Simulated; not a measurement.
Consider the substitution at a C–O bond: `OC1BC1` + HBr → `BrC1BC1` + H₂O.

Program: an electronic-structure code. Geometries: PBE0-D4/def2-TZVP. ΔE: electronic, gas phase. CCSD(T)/CBS adds triple-zeta CCSD(T) − MP2 to the extrapolated MP2 energy (def2 sets, frozen cores). This one scheme is used for every species. DFT in def2-TZVPP. HSE06 is defined as in plane-wave codes. For Br outer-core shells are correlated without core-valence functions, which leaves a few kJ/mol of doubt a bond. Scalar relativity is left out up to krypton. One conformer a species, not always the lowest.

| level | ΔE (kJ/mol) |
| --- | --- |
| LDA (SPW92) | -34.1 |
| revPBE-D4 | -44.2 |
| BLYP | -36.6 |
| r2SCANh | -41.8 |
| HSE06 | -40.2 |
| CCSD/def2-TZVPP | -43.3 |
| MP2/def2-QZVPP | -58.1 |
| MP2/CBS(def2) | -60.0 |

Question: What does CCSD(T)/CBS give? (An estimate is asked.)

Answer: the program gave: -50.3 kJ/mol. The listed levels differ from it by 16.2, 6.1, 13.7, 8.5, 10.1, 7.0, -7.8, -9.7 kJ/mol.

Largest T1 diagnostic among the species: 0.011.

The D4 term adds −4.6 kJ/mol with B3LYP and −2.3 kJ/mol with PBE0; it sums over pairs of atoms, weighted by their polarisabilities, and B3LYP, whose exchange is more repulsive, gets the larger term. At CCSD(T), def2-SVP lies +32.8 kJ/mol from the extrapolated value and def2-TZVPP +4.5 kJ/mol.

B3LYP here is the variant with VWN-RPA as its local correlation; programs differ in this.

CCSD(T)/CBS has its own doubt, a few kJ/mol and more with outer-core shells, so smaller differences from it don't rank the levels.

Wall times of runs on species here (2 to 9 atoms): revPBE-D4/def2-TZVPP single point (4 runs), 0.2 to 2.4 s each; CCSD(T)/def2-SVP single point (4 runs), 0.15 to 5.5 s each; PBE0-D4/def2-TZVP relaxation (4 runs), 0.8 to 47 s each; PBE0-D4/def2-TZVP vibrational analysis (4 runs), 0.8 s to 2.2 min each. They ran on 2 threads of various AMD EPYC and Arm Neoverse processors (where recorded). Some hosts were shared with other jobs. The program was a development build.
